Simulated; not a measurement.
GaMe2(tBu) (C6H15Ga). The state is a singlet with charge 0. Geometry PBE-D4/def2-SVP.

```xyz
22

C    -0.644   -2.655   -0.068
C     1.696   -0.870   -1.926
C    -0.212    0.744    0.452
C    -1.183    1.485   -0.486
C     1.034    1.609    0.691
C    -0.909    0.434    1.783
Ga    0.296   -0.960   -0.515
H    -0.391   -2.963    0.969
H    -0.385   -3.489   -0.751
H    -1.744   -2.506   -0.092
H     1.649    0.086   -2.486
H     1.633   -1.711   -2.644
H     2.698   -0.912   -1.446
H    -1.509    2.452   -0.033
H    -0.719    1.731   -1.466
H    -2.107    0.901   -0.687
H     1.569    1.843   -0.254
H     1.762    1.118    1.372
H     0.759    2.584    1.161
H    -0.241   -0.097    2.493
H    -1.813   -0.197    1.646
H    -1.240    1.373    2.289
```

LC-ωPBE has ω = 0.4 bohr⁻¹. B3LYP takes the VWN-RPA correlation. Another isomer (singlet) lies 0.11 eV lower at PBE0-D4/def2-TZVP; other spin states weren't run for this one.

Estimate the orbital energies around the gap (eV) with PBE-D4/def2-SVP, r2SCAN-D4/def2-TZVP, B3LYP-D4/def2-TZVP, PBE0-D4/def2-TZVP, LC-ωPBE/def2-TZVP.


```json
{"orbital": "HOMO−13", "PBE-D4/def2-SVP": "-10.32", "r2SCAN-D4/def2-TZVP": "-10.84", "B3LYP-D4/def2-TZVP": "-11.74", "PBE0-D4/def2-TZVP": "-12.03", "LC-ωPBE/def2-TZVP": "-15.09"}
{"orbital": "HOMO−12", "PBE-D4/def2-SVP": "-10.27", "r2SCAN-D4/def2-TZVP": "-10.78", "B3LYP-D4/def2-TZVP": "-11.69", "PBE0-D4/def2-TZVP": "-11.97", "LC-ωPBE/def2-TZVP": "-15.02"}
{"orbital": "HOMO−11", "PBE-D4/def2-SVP": "-9.36", "r2SCAN-D4/def2-TZVP": "-9.83", "B3LYP-D4/def2-TZVP": "-10.73", "PBE0-D4/def2-TZVP": "-10.97", "LC-ωPBE/def2-TZVP": "-13.96"}
{"orbital": "HOMO−10", "PBE-D4/def2-SVP": "-9.29", "r2SCAN-D4/def2-TZVP": "-9.77", "B3LYP-D4/def2-TZVP": "-10.65", "PBE0-D4/def2-TZVP": "-10.89", "LC-ωPBE/def2-TZVP": "-13.85"}
{"orbital": "HOMO−9", "PBE-D4/def2-SVP": "-9.18", "r2SCAN-D4/def2-TZVP": "-9.67", "B3LYP-D4/def2-TZVP": "-10.57", "PBE0-D4/def2-TZVP": "-10.80", "LC-ωPBE/def2-TZVP": "-13.77"}
{"orbital": "HOMO−8", "PBE-D4/def2-SVP": "-9.09", "r2SCAN-D4/def2-TZVP": "-9.56", "B3LYP-D4/def2-TZVP": "-10.44", "PBE0-D4/def2-TZVP": "-10.68", "LC-ωPBE/def2-TZVP": "-13.60"}
{"orbital": "HOMO−7", "PBE-D4/def2-SVP": "-8.96", "r2SCAN-D4/def2-TZVP": "-9.43", "B3LYP-D4/def2-TZVP": "-10.33", "PBE0-D4/def2-TZVP": "-10.56", "LC-ωPBE/def2-TZVP": "-13.48"}
{"orbital": "HOMO−6", "PBE-D4/def2-SVP": "-8.85", "r2SCAN-D4/def2-TZVP": "-9.33", "B3LYP-D4/def2-TZVP": "-10.23", "PBE0-D4/def2-TZVP": "-10.45", "LC-ωPBE/def2-TZVP": "-13.37"}
{"orbital": "HOMO−5", "PBE-D4/def2-SVP": "-8.83", "r2SCAN-D4/def2-TZVP": "-9.23", "B3LYP-D4/def2-TZVP": "-10.12", "PBE0-D4/def2-TZVP": "-10.33", "LC-ωPBE/def2-TZVP": "-13.32"}
{"orbital": "HOMO−4", "PBE-D4/def2-SVP": "-8.49", "r2SCAN-D4/def2-TZVP": "-8.95", "B3LYP-D4/def2-TZVP": "-9.86", "PBE0-D4/def2-TZVP": "-10.06", "LC-ωPBE/def2-TZVP": "-12.95"}
{"orbital": "HOMO−3", "PBE-D4/def2-SVP": "-7.69", "r2SCAN-D4/def2-TZVP": "-8.06", "B3LYP-D4/def2-TZVP": "-8.94", "PBE0-D4/def2-TZVP": "-9.14", "LC-ωPBE/def2-TZVP": "-11.91"}
{"orbital": "HOMO−2", "PBE-D4/def2-SVP": "-7.69", "r2SCAN-D4/def2-TZVP": "-8.06", "B3LYP-D4/def2-TZVP": "-8.94", "PBE0-D4/def2-TZVP": "-9.13", "LC-ωPBE/def2-TZVP": "-11.90"}
{"orbital": "HOMO−1", "PBE-D4/def2-SVP": "-6.18", "r2SCAN-D4/def2-TZVP": "-6.52", "B3LYP-D4/def2-TZVP": "-7.26", "PBE0-D4/def2-TZVP": "-7.48", "LC-ωPBE/def2-TZVP": "-10.19"}
{"orbital": "HOMO", "PBE-D4/def2-SVP": "-5.31", "r2SCAN-D4/def2-TZVP": "-5.59", "B3LYP-D4/def2-TZVP": "-6.34", "PBE0-D4/def2-TZVP": "-6.51", "LC-ωPBE/def2-TZVP": "-9.09"}
{"orbital": "LUMO", "PBE-D4/def2-SVP": "-1.34", "r2SCAN-D4/def2-TZVP": "-1.18", "B3LYP-D4/def2-TZVP": "-0.90", "PBE0-D4/def2-TZVP": "-0.60", "LC-ωPBE/def2-TZVP": "1.51"}
{"orbital": "LUMO+1", "PBE-D4/def2-SVP": "0.01", "r2SCAN-D4/def2-TZVP": "0.13", "B3LYP-D4/def2-TZVP": "0.08", "PBE0-D4/def2-TZVP": "0.39", "LC-ωPBE/def2-TZVP": "2.41"}
{"orbital": "LUMO+2", "PBE-D4/def2-SVP": "1.30", "r2SCAN-D4/def2-TZVP": "1.44", "B3LYP-D4/def2-TZVP": "1.26", "PBE0-D4/def2-TZVP": "1.59", "LC-ωPBE/def2-TZVP": "3.64"}
{"orbital": "LUMO+3", "PBE-D4/def2-SVP": "1.33", "r2SCAN-D4/def2-TZVP": "1.49", "B3LYP-D4/def2-TZVP": "1.28", "PBE0-D4/def2-TZVP": "1.60", "LC-ωPBE/def2-TZVP": "3.66"}
{"orbital": "LUMO+4", "PBE-D4/def2-SVP": "1.89", "r2SCAN-D4/def2-TZVP": "2.03", "B3LYP-D4/def2-TZVP": "1.91", "PBE0-D4/def2-TZVP": "2.22", "LC-ωPBE/def2-TZVP": "4.27"}
{"orbital": "LUMO+5", "PBE-D4/def2-SVP": "2.16", "r2SCAN-D4/def2-TZVP": "2.30", "B3LYP-D4/def2-TZVP": "2.05", "PBE0-D4/def2-TZVP": "2.38", "LC-ωPBE/def2-TZVP": "4.42"}
```

Wall-clock times with 22 atoms in the input: PBE-D4/def2-SVP single point, 2.6 s; LC-wPBE/def2-TZVP single point, 6.5 s; B3LYP-D4/def2-TZVP single point, 9 s; r2SCAN-D4/def2-TZVP single point, 9.5 s; PBE0-D4/def2-TZVP single point, 12 s. They ran on 4 threads of Arm Neoverse V2. Launch command: `dft run in.yaml --threads 4 --pin off --events-out ev --progress --plain --max-ram 4787MiB`. This isn't a like-for-like benchmark. The hosts were shared, and the program was a development build.
